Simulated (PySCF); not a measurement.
# Cost of response and excited-state runs on SMILES C=C/C=C1\C[C@H]1CO, C7H10O

Cartesian coordinates in Å; atom numbers follow the order of the lines, from 1:
```xyz
18

C     3.3598    0.7424   -0.0111
C     2.1359    0.6249    0.5234
C     1.0544   -0.1404   -0.0728
C    -0.1561   -0.2583    0.4734
C    -1.0692    0.0824    1.5617
C    -1.5129   -0.7899    0.3877
C    -2.4976   -0.2345   -0.6151
O    -3.8084   -0.1617   -0.1257
H     4.1419    1.3291    0.4760
H     3.6163    0.2530   -0.9560
H     1.9074    1.1260    1.4711
H     1.2591   -0.6477   -1.0231
H    -1.4823    1.0972    1.6114
H    -0.9342   -0.3951    2.5387
H    -1.6379   -1.8610    0.6058
H    -2.4366   -0.8290   -1.5493
H    -2.2011    0.7936   -0.8767
H    -4.0846   -1.0498    0.1225
```

PySCF with density fitting, on 1 thread of an Arm Neoverse V1, shared host. Command: `OMP_NUM_THREADS=1 python excited_run.py task.json out`

(1) How long does this run take, and how much memory?
- excited states, B3LYP/def2-SVPD; Tamm-Dancoff; spin-orbit couplings; 5 states; 5 triplets; quadratic response for 4 states

Answers

(1) 
```tsv
run	level	basis functions	wall time	peak memory (GiB)
excited states	B3LYP/def2-SVPD	243	54 s	0.96
```
Times from a shared host are rough.
